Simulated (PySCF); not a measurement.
EPR parameters of [C6H7NO]-

C6H7NO (charge -1 and doublet state).
Numbering: `[CH3:1]/[CH:2]=[C:3]1[CH:4]=[C:5]/1[NH:6][CH:7][O-:8]` (hydrogens: H9, H10, H11 on C1; H12 on C2; H13 on C4; H14 on N6; H15 on C7)

Geometry (GFN2-xTB, Å), atoms numbered from 1 in this order:
```xyz
15
C6H7NO angstrom
C     -2.313    0.820    0.552
C     -1.890   -0.514   -0.002
C     -0.645   -0.791   -0.378
C      0.344   -1.671   -0.986
C      0.708   -0.395   -0.488
N      1.641    0.487   -0.083
C      2.999    0.377   -0.167
O      3.778    1.314    0.137
H     -2.805    0.715    1.527
H     -3.022    1.330   -0.112
H     -1.447    1.467    0.680
H     -2.678   -1.253   -0.109
H      0.667   -2.670   -0.726
H      1.316    1.393    0.241
H      3.339   -0.601   -0.533
```

The hyperfine couplings belong to this conformer and change with its torsions.

Theory: UKS B3LYP, pcH-1 on C H N O, non-relativistic, mean-field spin-orbit, GIAO (PySCF). Whether the extra electron is bound in the gas phase wasn't checked; a finite basis holds it in any case. Couplings are sensitive to structure, and on GFN2-xTB geometries they can be far from those on DFT ones, by a factor of two or more for some ions and for spin on atoms past the first row. The frame is twisted about the C5–N6 bond at this geometry (dihedral C4–C5–N6–C7 = 8°); couplings at other torsion angles weren't computed. No stability test was run, so a lower SCF solution isn't excluded.

* g1, g2, g3: 2.00218, 2.00301, 2.00413
* g_iso: 2.00311
* Form of g: rhombic: the two nearest values differ by 43 % of g3 − g1
* ⟨S²⟩: 0.7690 (exact 0.7500)
* Basis functions: 270

Isotropic coupling and dipolar principal values T1 to T3, in mT (MHz turned into mT with g_iso):

| atom | isotope | a_iso | T1 | T2 | T3 | Mulliken spin population |
| --- | --- | --- | --- | --- | --- | --- |
| C1 | 13C | 0.08 | -0.01 | 0.00 | 0.02 | 0.00 |
| C2 | 13C | -0.17 | -0.23 | 0.10 | 0.14 | -0.04 |
| C3 | 13C | -0.44 | -0.15 | 0.02 | 0.13 | -0.01 |
| C4 | 13C | 5.73 | -1.06 | -0.99 | 2.05 | 0.39 |
| C5 | 13C | 1.83 | -1.11 | -1.07 | 2.19 | 0.29 |
| N6 | 14N | -0.39 | -0.27 | 0.12 | 0.15 | -0.10 |
| C7 | 13C | 0.78 | -0.90 | -0.79 | 1.70 | 0.27 |
| O8 | 17O | -0.64 | -2.35 | 1.13 | 1.21 | 0.18 |
| H9 | 1H | -0.12 | -0.02 | -0.02 | 0.04 | 0.00 |
| H10 | 1H | -0.19 | -0.02 | -0.02 | 0.04 | 0.00 |
| H11 | 1H | -0.01 | -0.05 | -0.04 | 0.08 | 0.00 |
| H12 | 1H | 0.08 | -0.07 | -0.04 | 0.11 | 0.00 |
| H13 | 1H | 2.04 | -0.47 | -0.03 | 0.50 | 0.02 |
| H14 | 1H | 0.18 | -0.13 | -0.08 | 0.21 | 0.00 |
| H15 | 1H | -0.82 | -0.34 | -0.05 | 0.39 | -0.02 |

Largest spin populations (Mulliken): C4 (+0.39), C5 (+0.29), C7 (+0.27) and O8 (+0.18). Four atoms exceed +0.15. The positive populations add up to 1.17 and the negative ones to -0.17, together 2S = 1.

C7, the radical centre as drawn in `C/C=C1C=C/1N[CH][O-]`, holds a spin population of +0.27 out of 1.

Axes: g2 points within 8° of the C4–C5 bond and g3 points within 3° of the N6–C7 bond.

Under fast tumbling the dipolar parts average out, and these isotropic splittings remain: 1 × 1H (H13, I = 1/2, 2 lines) with 2.04 mT, 1 × 1H (H15, I = 1/2, 2 lines) with 0.82 mT, 1 × 14N (N6, I = 1, 3 lines) with 0.39 mT, 1 × 1H (H14, I = 1/2, 2 lines) with 0.18 mT, 3 × 1H (H9/H10/H11, I = 1/2, 4 lines) with 0.11 mT and 1 × 1H (H12, I = 1/2, 2 lines) with 0.08 mT.

Class means assume fast exchange of nuclei equivalent by connectivity; if that motion is slow, each nucleus keeps its own coupling. The three 1H nuclei of mean -2.9 MHz run from -5.2 to -0.2 MHz in the frozen geometry.

The 13C coupling of C4 (160.7 MHz) shows only in satellite lines or after enrichment, since that isotope makes up about 1.07 % of natural carbon.

The 17O coupling of O8 (-17.8 MHz) shows only in satellite lines or after enrichment, since that isotope makes up about 0.038 % of natural oxygen.

Examples of negative spin density at the nucleus (bohr⁻³): N6 (-0.0342), C3 (-0.0111) and H15 (-0.0051).

Cost: the PySCF run behind this (15 atoms in its input) took 2.4 min (wall time) on one thread of Intel Xeon at 2.5 GHz, with a peak memory of 0.97 GiB. The host was shared, so the time is rough.
